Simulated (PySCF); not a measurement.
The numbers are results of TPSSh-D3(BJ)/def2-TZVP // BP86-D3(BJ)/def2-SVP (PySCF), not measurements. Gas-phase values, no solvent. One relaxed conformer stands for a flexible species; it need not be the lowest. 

Reference species: [Ti(OCH3)4] (neutral, multiplicity 1).

```json
{
 "HOMO": "-6.84 eV",
 "HOMO–LUMO gap": "5.54 eV",
 "mean_distance_from_the_central_atom_to_its_bonded_neighbours": "1.803 Å"
}
```

Changed species: [Zr(OCH3)4] (M = Zr; the reference has M = Ti).

**Question.** What does the change do to the HOMO, HOMO–LUMO gap and mean distance from the central atom to its bonded neighbours?

**Answer.** the HOMO increases by 0.14 eV, to -6.70 eV; the HOMO–LUMO gap increases by 1.09 eV, to 6.63 eV; the mean distance from the central atom to its bonded neighbours increases by 0.142 Å, to 1.945 Å.
